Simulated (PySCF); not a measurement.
# EPR parameters of C2H11N2Si3

Compound: C2H11N2Si3 (doublet state).
SMILES with atom numbers: `[CH2:1][Si:2]1([CH3:3])[NH:4][SiH2:5][SiH2:6][NH:7]1` (hydrogens: H8, H9 on C1; H10, H11, H12 on C3; H13 on N4; H14, H15 on Si5; H16, H17 on Si6; H18 on N7)

Structure used (GFN2-xTB), in Å, numbered top down from 1:
```
atom  x, y, z in Å
C1    -1.5521    1.0740    1.4023
Si2   -0.7719    0.0633    0.0568
C3    -2.0876   -0.7223   -1.0589
N4     0.3665    1.0072   -0.8686
Si5    2.0848    0.8788   -0.6649
Si6    2.0350   -0.9747    0.6847
N7     0.3083   -1.1375    0.7144
H8    -2.6151    1.2121    1.4939
H9    -0.9664    1.5721    2.1551
H10   -2.7234   -1.3926   -0.4905
H11   -2.7245    0.0396   -1.4955
H12   -1.6444   -1.2912   -1.8691
H13   -0.0074    1.7354   -1.4532
H14    2.6726    0.7717   -2.0107
H15    2.6026    2.1329   -0.0850
H16    2.5312   -0.8270    2.0663
H17    2.5901   -2.2420    0.1794
H18   -0.1074   -1.8935    1.2318
```

The hyperfine couplings belong to this conformer and change with its torsions.

The calculation used UKS B3LYP, pcH-1 on C H N Si, non-relativistic, mean-field spin-orbit, GIAO (PySCF 2.14.0). One conformer (not necessarily the lowest) at the GFN2-xTB geometry, without solvent, vibrations or thermal averaging. Couplings are sensitive to structure, and on GFN2-xTB geometries they can be far from those on DFT ones. The SCF solution wasn't tested for stability.

* g1, g2, g3: 2.00229, 2.00241, 2.00299
* g_iso: 2.00256
* Form of g: rhombic: the two nearest values differ by 17 % of g3 − g1
* ⟨S²⟩: 0.7532 (exact 0.7500)
* α and β electrons: 40, 39
* Total energy: -1060.93305 Eh
* Basis functions: 315

Isotropic coupling and dipolar principal values T1 to T3, in mT (MHz turned into mT with g_iso):

| atom | isotope | a_iso | of which spin–orbit | T1 | T2 | T3 | Mulliken spin population |
| --- | --- | --- | --- | --- | --- | --- | --- |
| C1 | 13C | 2.74 | 0.00 | -2.67 | -2.67 | 5.34 | 1.03 |
| Si2 | 29Si | 1.42 | 0.00 | -0.11 | -0.01 | 0.12 | 0.00 |
| C3 | 13C | -0.12 | 0.00 | -0.03 | 0.01 | 0.02 | 0.00 |
| N4 | 14N | 0.21 | 0.00 | -0.07 | -0.07 | 0.13 | 0.03 |
| Si5 | 29Si | 0.00 | 0.00 | -0.03 | 0.01 | 0.02 | 0.00 |
| Si6 | 29Si | -0.01 | 0.00 | -0.03 | 0.01 | 0.02 | 0.00 |
| N7 | 14N | 0.19 | 0.00 | -0.06 | -0.06 | 0.12 | 0.02 |
| H8 | 1H | -2.03 | 0.00 | -1.31 | -0.02 | 1.32 | -0.04 |
| H9 | 1H | -2.03 | 0.00 | -1.30 | -0.02 | 1.33 | -0.04 |
| H10 | 1H | 0.13 | 0.00 | -0.07 | -0.06 | 0.13 | 0.00 |
| H11 | 1H | 0.11 | 0.00 | -0.07 | -0.06 | 0.13 | 0.00 |
| H12 | 1H | -0.04 | 0.00 | -0.04 | -0.03 | 0.07 | 0.00 |
| H13 | 1H | -0.07 | 0.00 | -0.15 | -0.05 | 0.19 | 0.00 |
| H14 | 1H | 0.14 | 0.00 | -0.02 | -0.02 | 0.04 | 0.00 |
| H15 | 1H | -0.02 | 0.00 | -0.03 | -0.03 | 0.06 | 0.00 |
| H16 | 1H | -0.02 | 0.00 | -0.03 | -0.03 | 0.06 | 0.00 |
| H17 | 1H | 0.13 | 0.00 | -0.02 | -0.02 | 0.04 | 0.00 |
| H18 | 1H | -0.05 | 0.00 | -0.14 | -0.05 | 0.19 | 0.00 |

The largest Mulliken spin population is on C1 (+1.03). The angles at C1 add up to 360.0°, so it is planar; its axial dipolar tensor and the negative couplings of its protons fit spin in a p orbital normal to that plane.

Axes: g3 points within 9° of the C1–Si2 bond.

Under fast tumbling the dipolar parts average out, and these isotropic splittings remain: 2 × 1H (H8/H9, I = 1/2, 3 lines) with 2.03 mT, 2 × 14N (N4/N7, I = 1, 5 lines) with 0.20 mT, 2 × 1H (H14/H17, I = 1/2, 3 lines) with 0.13 mT, 3 × 1H (H10/H11/H12, I = 1/2, 4 lines) with 0.07 mT and 2 × 1H (H13/H18, I = 1/2, 3 lines) with 0.06 mT.

Means are taken over nuclei equivalent by connectivity, which assumes that they swap fast.

The 29Si coupling of Si2 (39.8 MHz) shows only in satellite lines or after enrichment, since that isotope makes up about 4.7 % of natural silicon.

The 13C coupling of C1 (76.7 MHz) shows only in satellite lines or after enrichment, since that isotope makes up about 1.07 % of natural carbon.

Examples of negative spin density at the nucleus (bohr⁻³): Si2 (-0.0449), H8/H9 (-0.0127) and C3 (-0.0030).

On one thread of an Arm Neoverse V2, shared host, this took 2.4 min wall (grids of density and orbitals included) and 1.1 GiB of memory at its peak.
